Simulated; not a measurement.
Reaction: H2S2 (SMILES SS) + H+ → H3S2+ (SMILES S[SH2+])
Each species at its own B3LYP-D3(BJ)/def2-TZVP minimum.

Total energies in hartree. Radicals and triplets start from unrestricted determinants; spin-orbit coupling is neglected. Correlated methods leave the cores frozen. No relativity.

| species | HF/cc-pV(T+d)Z | CCSD(T)/cc-pV(T+d)Z | HF/cc-pV(Q+d)Z | CCSD(T)/cc-pV(Q+d)Z | CCSDT(Q)/cc-pV(T+d)Z |
|---|---|---|---|---|---|
| 1: H2S2 (SMILES SS) | -796.26498 | -796.67732 | -796.27249 | -796.71514 | -796.67948 |
| 2: H3S2+ (SMILES S[SH2+]) | -796.55305 | -796.96530 | -796.56086 | -797.00114 | -796.96755 |

Task: Work out the proton affinity (enthalpy at 298 K, B3LYP-D3(BJ) rigid-rotor harmonic-oscillator terms), positive where energy is released in kcal/mol: take Hartree-Fock from cc-pV(Q+d)Z, extrapolate the CCSD(T) correlation energy as X^-3 (X = 3, 4), and add CCSDT(Q) - CCSD(T) in cc-pV(T+d)Z. The further terms named in the bracket sum to -0.00793 hartree. 1 hartree = 627.51 kcal/mol.

Result: 
Species 1: correlation (64·(-0.44265) - 27·(-0.41234))/37 = -0.46477; step -0.00216; E1 = -796.27249 + (-0.46477) + (-0.00216) = -796.73942
H+ has no electrons: E = 0
Species 2: correlation (64·(-0.44028) - 27·(-0.41225))/37 = -0.46073; step -0.00225; E2 = -796.56086 + (-0.46073) + (-0.00225) = -797.02384
+1·E1 -1·E2 -0.00793 = 0.27649 hartree = 173.5 kcal/mol.
